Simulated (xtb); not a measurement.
xtb input:

```bash
xtb mol.xyz --gfn 2 --sp --chrg 1 --uhf 0
```
mol.xyz:
```
6

Si    -1.53619033     0.29221664    -0.40696884
As     0.71875004    -0.13014525     0.20687279
H     -1.78935326     1.75630085    -0.29774002
H     -2.42810929    -0.40119054     0.56423249
H      1.29611773     0.41542681    -1.09383569
H      0.70925816    -1.56677673    -0.30189512
```

Predict the final energy.

-5.66591 Eh (GFN2-xTB).

This state (charge 1, singlet) is run at the relaxed geometry of the species with charge 0 and multiplicity 2.
